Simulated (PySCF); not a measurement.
Compound: C₂H₁₁NSi₂.
Bonds: C1–Si2, Si2–C3, Si2–Si4, Si4–N5. Hydrogens: H6, H7, H8 on C1; H9 on Si2; H10, H11, H12 on C3; H13, H14 on Si4; H15, H16 on N5.

Method: PBE0-D3(BJ)/def2-SVP geometry optimisation, gas phase in PySCF 2.14.0.

Entries marked ? are missing. Bonds in one row agree within 0.01 Å.

| coordinate | value |
| --- | --- |
| C1–Si2, Si2–C3 | ? |
| Si2–Si4 | ? |
| Si4–N5 | ? |
| C1–H6 and 5 like bonds | 1.101 Å |
| Si2–H9 | 1.501 Å |
| Si4–H13 | 1.508 Å |
| Si4–H14 | 1.498 Å |
| N5–H15, N5–H16 | 1.015 Å |
| Si2–C1–H6 | ? |
| Si2–C1–H7 | ? |
| H6–C1–H7 | ? |
| H6–C1–H8 | ? |
| C1–Si2–C3 | 110.2° |
| C1–Si2–Si4 | ? |
| C1–Si2–H9 | 110.0° |
| C3–Si2–Si4 | ? |
| Si4–Si2–H9 | 109.6° |
| Si2–Si4–N5 | 105.8° |
| Si2–Si4–H13 | 111.0° |
| N5–Si4–H13 | 115.6° |
| N5–Si4–H14 | 106.9° |
| H13–Si4–H14 | 106.1° |
| Si4–N5–H15 | 118.8° |
| Si4–N5–H16 | 117.7° |

Estimate the withheld lengths and angles.

- C1–Si2, Si2–C3 = 1.888 Å, drawn single (Si-methyl carbon to SiH silicon); 0.02 Å above the sum of covalent radii, 1.87 Å.
- Si2–Si4 = 2.345 Å, drawn single (SiH silicon to SiH2 silicon); 0.13 Å above the sum of covalent radii, 2.22 Å.
- Si4–N5 = 1.747 Å, drawn single (SiH2 silicon to silicon-bound nitrogen); 0.07 Å below the sum of covalent radii, 1.82 Å.
- Si2–C1–H6 = 109.5°, at the Si-methyl carbon; the outer atoms are 2.481 Å apart.
- Si2–C1–H7 = 111.5°, at the Si-methyl carbon; the outer atoms are 2.509 Å apart.
- H6–C1–H7 = 108.6°, at the Si-methyl carbon; the outer atoms are 1.789 Å apart.
- H6–C1–H8 = 107.7°, at the Si-methyl carbon; the outer atoms are 1.779 Å apart.
- C1–Si2–Si4 = 108.3°, at the SiH silicon; the outer atoms are 3.441 Å apart.
- C3–Si2–Si4 = 109.9°, at the SiH silicon; the outer atoms are 3.476 Å apart.

Radii are Cordero's, carbon taken as 0.76, 0.73 or 0.69 Å for four, three, and two or fewer neighbours.

Stationary, but not proved a minimum. One conformer, not necessarily the lowest (C1–Si2–Si4–N5 60°, Si2–Si4–N5–H -169° and 55°).

The run took 44 s wall on one thread of an Arm Neoverse V2, shared host with 96 logical CPUs at a one-minute load of 40, and the process peaked at 0.52 GiB of memory. This is the geometry optimisation.
